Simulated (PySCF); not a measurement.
CrFO2 (SMILES [O]=[Cr+](=[O])[F]), charge +1, singlet, at a GFN2-xTB geometry (such geometries of metal compounds can be far from the true shape) (the multiplicity is a formal guess).

PySCF was given this input:
```python
from pyscf import gto, scf, dft

mol = gto.M(
    atom='''
Cr    0.12142624    0.18905534    0.16459684
O     1.30090157   -0.48116846   -0.58007591
O    -0.53573390   -0.80739456    1.14954741
F    -1.00395235    0.64124176   -0.94512179
''',
    basis='def2-svp',
    charge=1,
    verbose=4,
)

mf = dft.RKS(mol)
mf.xc = 'b3lyp5'
mf = mf.density_fit(auxbasis='def2-universal-jkfit')
mf.kernel()
```

### Question
Predict the Mulliken (on the basis functions themselves) charges in atom order from PySCF with DF-B3LYP5/def2-SVP.

### Answer
Cr1 1.38, O2 -0.10, O3 -0.10, F4 -0.18

### Question
Give the HOMO-LUMO gap at the level DF-B3LYP5/def2-SVP.

### Answer
3.87 eV

### Question
Predict the number of basis functions from DF-B3LYP5/def2-SVP.

### Answer
73

### Question
Predict the HOMO energy from DF-B3LYP5/def2-SVP.

### Answer
-17.32 eV
